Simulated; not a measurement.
CH10B8N, that is [closo-2,10-CNB8]+ with one electron more. Total charge 0; doublet. Geometry r2SCAN-D4/def2-SVP, that of the charge +1 singlet; atoms count from 1.

```xyz
20

B     0.007   -1.367   -0.690
C    -0.083    0.089    1.328
B    -1.345   -0.585    0.297
B    -0.847    0.111   -1.271
B     1.008    0.060   -1.151
B    -0.954    1.126    0.286
B    -0.107   -1.533    1.016
B     0.969    1.074    0.410
N     0.092    1.338   -0.868
B     1.262   -0.656    0.465
H     0.026   -2.341   -1.383
H    -0.145    0.343    2.392
H    -2.459   -0.844    0.643
H    -1.513    0.240   -2.248
H     1.800    0.150   -2.034
H    -1.639    2.036    0.625
H    -0.183   -2.415    1.808
H     1.653    1.946    0.838
H     0.151    2.203   -1.414
H     2.307   -0.973    0.951
```

Estimate the Mulliken populations from the PBE0/def2-TZVP orbitals of the program.


```csv
atom,charge (e),spin (α − β)
B1,-0.28,0.12
C2,-0.14,0.09
B3,-0.14,-0.04
B4,-0.15,0.13
B5,-0.15,0.13
B6,-0.09,0.15
B7,0.09,0.26
B8,-0.09,0.15
N9,0.18,0.08
B10,-0.14,-0.04
H11,0.04,-0.01
H12,0.17,-0.01
H13,0.05,0.02
H14,0.06,0.00
H15,0.06,0.00
H16,0.07,-0.01
H17,0.07,-0.01
H18,0.07,-0.01
H19,0.28,-0.01
H20,0.05,0.02
```
Mulliken values depend strongly on the basis.

Where does the spin sit?

Summed by element: B 0.85, C 0.09, N 0.08, H -0.02, of 1 unpaired in all. Largest on single atoms: B7 0.26, B8 0.15, B6 0.15.

And the Mayer bond orders between heavy atoms (over 0.3)?

B1–B3 0.52 (1.85 Å); B1–B4 0.67 (1.80 Å); B1–B5 0.67 (1.80 Å); B1–B7 0.59 (1.72 Å); B1–B10 0.52 (1.85 Å); C2–B3 0.49 (1.76 Å); C2–B6 0.65 (1.71 Å); C2–B7 0.63 (1.65 Å); C2–B8 0.65 (1.71 Å); C2–B10 0.49 (1.76 Å); B3–B4 0.60 (1.79 Å); B3–B6 0.60 (1.76 Å); B3–B7 0.60 (1.72 Å); B4–B5 0.32 (1.86 Å); B4–B6 0.49 (1.86 Å); B4–N9 0.62 (1.60 Å); B5–B8 0.49 (1.86 Å); B5–N9 0.62 (1.60 Å); B5–B10 0.60 (1.79 Å); B6–N9 0.66 (1.57 Å); B7–B10 0.60 (1.72 Å); B8–N9 0.66 (1.57 Å); B8–B10 0.60 (1.76 Å).
